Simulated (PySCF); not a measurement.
Match the calculated data to a structure.

All candidates are C6H11N.

- UV, first state: lowest singlet excitation: 6.82 eV (182 nm, f = 0.038) [TDDFT CAM-B3LYP/def2-SVPD]
- 13C NMR: chemical shifts (computed TMS as zero) by class: 64.3 (1 C), 28.5 (2 C), 25.6 (2 C), 14.7 (1 C) ppm [GIAO PBE0/pcSseg-1]
- Rotational structure: rotational constants A, B, C: 6.867, 1.781, 1.536 GHz [GFN2-xTB]
- Polarisability: 74.9 au [CAM-B3LYP/def2-SVPD]
- Triplet: lowest triplet excitation (Tamm–Dancoff): 6.61 eV [TDA CAM-B3LYP/def2-SVPD]
- NMR, other nuclei: isotropic shieldings of nuclei other than C and H, by class: 222 (1 N) ppm [GIAO PBE0/pcSseg-1]
- 1H NMR: chemical shifts (computed TMS as zero) by class: 2.27 (2 H), 2.15 (2 H), 1.93 (1 H), 1.80 (1 H), 1.77 (1 H), 1.15 (4 H) ppm [GIAO PBE0/pcSseg-1]
- Dipole: 1.10 D [CAM-B3LYP/def2-SVPD]

Electronic properties: PySCF, gas phase, density fitting. Levels stand in brackets. Geometry: GFN2-xTB, one conformer, isolated molecule. NMR values are class means; diastereotopic atoms form classes of their own.

Question: Which candidate is it?
A. `N=C1CCCCC1`
B. `C1=CCCNCC1`
C. `C1CC(N2CC2)C1`
D. `CN[C@@]1(C)[C@@H]2C[C@@H]21`
E. `C=C[C@@H]1CCCN1`

Answer: C. It is `C1CC(N2CC2)C1`. Numbering: `[CH2:1]1[CH2:2][CH:3]([N:4]2[CH2:5][CH2:6]2)[CH2:7]1`. Its formula, C6H11N, gives 2 degrees of unsaturation: 2 rings and 0 π bonds in the structure found. 6 carbons fall into 4 classes; from least to most shielded: ring sp3 carbon bound to nitrogen [C3] (64.3 ppm), four-membered-ring carbon [C2/C7] (28.5 ppm, 2 C), ring sp3 carbon bound to nitrogen [C5/C6] (25.6 ppm, 2 C), four-membered-ring carbon [C1] (14.7 ppm). Hydrogen classes from least to most shielded: 2 H on 2 four-membered-ring carbons, C2/C7 (2.27 ppm), 2 H on 2 four-membered-ring carbons, C2/C7 (2.15 ppm), 1 H on a four-membered-ring carbon, C1 (1.93 ppm), 1 H on a four-membered-ring carbon, C1 (1.80 ppm), 1 H on an sp3 carbon bound to nitrogen, C3 (1.77 ppm), 4 H on 2 like atoms (sp3 carbon bound to nitrogen), C5/C6 (1.15 ppm, a mean of values up to 0.7 ppm apart in this geometry). The other shieldings belong to: 222 ppm, tertiary amine nitrogen [N4]. The optimised geometry has point group Cs and is an asymmetric top.

The others, at the same levels:
- `C1=CCCNCC1` fails: it has 3 carbon classes against 4; its computed 13C shifts are 142.7 (2 C), 52.1 (2 C), 40.1 (2 C) ppm, 1H shifts are 6.42 (2 H), 2.82 (4 H), 2.26 (4 H), 0.51 (1 H) ppm and lowest singlet excitation is 5.79 eV (214 nm, f = 0.051) (against 6.82 eV).
- `C=C[C@@H]1CCCN1` fails: it has 6 carbon classes against 4; its computed 13C shifts are 149.2 (1 C), 117.7 (1 C), 66.3 (1 C), 52.6 (1 C), 34.7 (1 C), 29.0 (1 C) ppm, 1H shifts are 6.42 (1 H), 5.56 (1 H), 5.36 (1 H), 3.65 (1 H), 3.22 (1 H), 2.82 (1 H), 1.93 (1 H), 1.74 (1 H), 1.47 (1 H), 1.15 (1 H), 0.43 (1 H) ppm and rotational constant A is 5.691 GHz (against 6.867 GHz).
- `CN[C@@]1(C)[C@@H]2C[C@@H]21` fails: it has 5 carbon classes against 4; its computed 13C shifts are 63.6 (1 C), 36.7 (1 C), 26.4 (1 C), 13.9 (1 C), 13.3 (2 C) ppm, 1H shifts are 2.58 (3 H), 1.74 (2 H), 1.32 (1 H), 1.13 (3 H), 0.71 (1 H), 0.29 (1 H) ppm and rotational constant A is 5.083 GHz (against 6.867 GHz).
- `N=C1CCCCC1` fails: it has 6 carbon classes against 4; its computed 13C shifts are 183.3 (1 C), 45.5 (1 C), 42.6 (1 C), 32.1 (1 C), 32.1 (1 C), 30.2 (1 C) ppm, 1H shifts are 10.08 (1 H), 2.36 (2 H), 2.12 (2 H), 1.74 (2 H), 1.68 (2 H), 1.58 (2 H) ppm and lowest singlet excitation is 5.33 eV (233 nm, f = 0.002) (against 6.82 eV).

Each candidate is one conformer, not necessarily the lowest. The conformers computed, where there is a choice (atom-mapped SMILES and torsion angles):
- `[CH2:1]1[CH2:2][CH:3]([N:4]2[CH2:5][CH2:6]2)[CH2:7]1`: C2–C3–N4–C5 94°
- `[CH3:1][NH:2][C@@:3]1([CH3:4])[C@@H:5]2[CH2:6][C@H:7]12`: C1–N2–C3–C4 -65°

The conformers of `C=C[C@@H]1CCCN1` and `N=C1CCCCC1` aren't listed.

Wall time of the runs with 18 atoms in the input: PBE0/pcSseg-1 NMR shielding (5 runs), 22 to 70 s each; TDDFT CAM-B3LYP/def2-SVPD (3 runs), 47 to 86 s each. They ran on one thread of Arm Neoverse V1 or Intel Xeon at 2.5 GHz (where recorded). Each time covers all that its run computed. Some hosts were shared with other jobs, which can slow a run.
